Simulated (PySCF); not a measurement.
Several molecules and their computed UV-vis stick spectra, shuffled. Method used: PySCF 2.14.0, density-fitted response routines, TDDFT wB97X-D/def2-SVPD, vertical, gas phase, core orbitals frozen in the response. Geometries: GFN2-xTB; one conformer of each isolated species. Triplets are in the Tamm–Dancoff approximation.

A. `N#CC1=CC=CCC1`
B. `CC[SiH2][C@@H](C)F`
C. `n1ccc(C=C)cc1`

Lowest singlet levels (six at most, fewer where fewer were computed) with oscillator strengths:

1. 159 nm (f 0.015); 155 nm (f 0.024); 149 nm (f 0.014); 147 nm (f 0.024); 145 nm (f 0.024); 139 nm (f 0.186); T1 7.45 eV
2. 260 nm (f 0.003); 237 nm (f 0.044); 232 nm (f 0.345); 230 nm (f 0.000); 189 nm (f 0.209); 183 nm (f 0.443); T1 3.45 eV
3. 281 nm (f 0.248); 200 nm (f 0.001); 188 nm (f 0.004); 186 nm (f 0.003); 184 nm (f 0.024); 183 nm (f 0.009); T1 2.59 eV

Question: Match each spectrum to its molecule.

Answer: 1 = B, 2 = C, 3 = A.
- A: S1 at 4.41 eV, HOMO→LUMO (97%); Löwdin shares by element: HOMO carbon 67% or more (atoms not listed hold the other 33%); LUMO carbon 68% or more (atoms not listed hold the other 32%); HOMO -8.62 and LUMO -0.30 eV.
- B: S1 at 7.81 eV, HOMO→LUMO (53%), HOMO→LUMO+1 (23%), HOMO→LUMO+3 (10%); Löwdin shares by element: HOMO carbon 37% or more, silicon 18%, fluorine 17% (atoms not listed hold the other 28%); LUMO carbon 30% or more, silicon 23% (atoms not listed hold the other 46%); HOMO -9.85 and LUMO 2.17 eV.
- C: S1 at 4.77 eV, HOMO-1→LUMO (90%), HOMO-1→LUMO+4 (9%); Löwdin shares by element: HOMO carbon 57% or more, nitrogen 12% (atoms not listed hold the other 31%); LUMO carbon 48% or more, nitrogen 13% (atoms not listed hold the other 39%); HOMO -9.06 and LUMO 0.08 eV; point group Cs, 1 of its 6 listed states under f = 0.0005.

Timing: 3 timed runs behind this (TDDFT wB97X-D/def2-SVPD; inputs of 15 to 17 atoms) took 40 to 93 s of wall time each, on one thread of Arm Neoverse N1 (where recorded). Some hosts were shared with other jobs, which can slow a run.
